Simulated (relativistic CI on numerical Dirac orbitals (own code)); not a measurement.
Judd-Ofelt analysis for Md⁴⁺

Computed by Dirac-Coulomb-Breit CI, separate exchange-only KLI orbitals for each configuration, QED by a radiative potential, valence Slater integrals scaled by 0.85 (own radial code, finite nucleus).

Configuration 5f¹¹ alone, in intermediate coupling. Take Ω₂ = 5.91, Ω₄ = 5.35, Ω₆ = 2.2 (10⁻²⁰ cm²) and refractive index n = 1.96 as given. A_ED = 64π⁴e²ν³ n(n² + 2)²/[27h(2J + 1)] Σ Ω_λ |U^λ|², in Gaussian units with ν in cm⁻¹, and A_MD is n³ times the free-ion magnetic-dipole rate; a dash marks a rate that is forbidden or under 2 % of the level's free-ion decay.

Emitting level ⁴I°9/2 at 23025 cm⁻¹ (radiative decay alone: multiphonon quenching in a host is left out, and the level can lie too high or too low):

```csv
To,ν (cm⁻¹),U² squared,U⁴ squared,U⁶ squared,Free-ion A(M1) (s⁻¹)
⁴I°15/2,23025,0.0000,0.2244,0.3583,-
²G°9/2,13008,0.0913,0.0025,0.3934,41.1
²H°11/2,10757,0.1012,0.0324,0.3708,17.9
⁴I°13/2,8318,0.0376,0.0624,0.0014,-
²P°3/2,7218,0.0000,0.0994,0.1152,-
```

Q: Give the rates, branching ratios and the radiative lifetime.

A: The rates are:

| To | λ (nm) | A_ED (s⁻¹) | A_MD (s⁻¹) | β (%) |
| --- | --- | --- | --- | --- |
| ⁴I°15/2 | 434 | 13100 | 0 | 78.8 |
| ²G°9/2 | 769 | 1680 | 310 | 12.0 |
| ²H°11/2 | 930 | 1060 | 135 | 7.2 |
| ⁴I°13/2 | 1202 | 173 | 0 | 1.0 |
| ²P°3/2 | 1385 | 159 | 0 | 1.0 |

τ_rad = 6.03e-05 s. Computed level positions enter as ν³, so measured ones would change the rates. For the strongest line (434 nm) and an assumed effective width Δλ = 5.7 nm (300 cm⁻¹), the Füchtbauer-Ladenburg formula σ = λ⁴A/(8πcn²Δλ) gives a peak emission cross-section of 2.8 × 10⁻²⁰ cm².

Run time: the run behind this took 0.13 s of wall time on one thread (processor not recorded).
